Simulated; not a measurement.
He+, 1 electrons, occupied as 1s0.75 2p0.25 (fractional occupations, a model configuration). Calculated with a radial shooting solver on a logarithmic mesh with Libxc functionals: Dirac Kohn-Sham, BLYP, spin-unpolarised, spherical densities, point nucleus; open shells fill j = l - 1/2 first.

Normalised radial functions P(r) = r R(r) (large component), r in bohr:

| r | 2p3/2 |
|---|---|
| 0.05485 | 0.0023 |
| 0.06646 | 0.0033 |
| 0.08118 | 0.0049 |
| 0.09836 | 0.0070 |
| 0.1201 | 0.0103 |
| 0.1456 | 0.0147 |
| 0.1764 | 0.0209 |
| 0.2154 | 0.0300 |
| 0.261 | 0.0421 |
| 0.3188 | 0.0593 |
| 0.3863 | 0.0815 |
| 0.4718 | 0.1119 |
| 0.5717 | 0.1494 |
| 0.6983 | 0.1980 |
| 0.8461 | 0.2538 |
| 1.025 | 0.3174 |
| 1.252 | 0.3883 |
| 1.517 | 0.4547 |
| 1.853 | 0.5122 |
| 2.245 | 0.5444 |
| 2.743 | 0.5434 |
| 3.323 | 0.5033 |
| 4.059 | 0.4220 |
| 4.918 | 0.3179 |
| 5.959 | 0.2088 |
| 7.278 | 0.1131 |
| 8.819 | 0.0512 |
| 10.77 | 0.0174 |

2p3/2 (empty): eigenvalue -6.851 eV, 0 radial nodes, <r> = 3.16 bohr, 90 % of the charge inside 5.11 bohr.

Timing: the run behind this needed 0.06 s (wall time) on one thread (processor not recorded).
